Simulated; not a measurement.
Reactions of CH6ClFSi2, SMILES `F[SiH2]C[SiH2]Cl`.

Program: an electronic-structure code. Geometries: PBE0-D4/def2-TZVP. ΔE: electronic, gas phase. CCSD(T)/CBS adds triple-zeta CCSD(T) − MP2 to the extrapolated MP2 energy (def2 sets, frozen cores). This one scheme is used for every species. Elements past krypton have def2 core potentials. For I, Sn outer-core shells are correlated without core-valence functions, which leaves a few kJ/mol of doubt a bond. One conformer a species, not always the lowest.

```tsv
reaction	CCSD/CBS(def2) (kcal/mol)
`F[SiH2]C[SiH2]Cl` + `C[SiH3]` → `[SiH3]CC[SiH2]Cl` + `F[SiH3]`	17.8
`F[SiH2]C[SiH2]Cl` + `OC(O)F` → `OC(F)O[SiH2]F` + `C[SiH2]Cl`	-24.6
`F[SiH2]C[SiH2]Cl` + HI → `Cl[SiH2]CI` + `F[SiH3]`	14.2
`F[SiH2]C[SiH2]Cl` + `CC(N)=O` → `CC(=O)N[SiH2]Cl` + `C[SiH2]F`	-13.6
`F[SiH2]C[SiH2]Cl` + `F[CH2][SnH3]` → `F[SiH2][CH](F)[SnH3]` + `C[SiH2]Cl`	3.9
`F[SiH2]C[SiH2]Cl` + H₂ → `F[SiH2]C[SiH3]` + HCl	18.4
`F[SiH2]C[SiH2]Cl` + `CBN` → `NBC[SiH2]Cl` + `C[SiH2]F`	-1.9
```

Question: Give the CCSD(T)/CBS values in the same order. (Best estimate.)

Answer: Computed: 17.6, -24.2, 13.8, -13.7, 3.7, 19.2, -2.0 kcal/mol.

Largest T1 diagnostic: 0.014, for `CC(N)=O`.

Wall-clock times of runs on species here: PBE0-D4/def2-TZVP vibrational analysis (13 runs), 0.15 s to 2.2 min each. They ran on 2 to 4 threads of various AMD EPYC, Arm Neoverse and Intel Xeon processors (where recorded). Some shared hosts; development build.
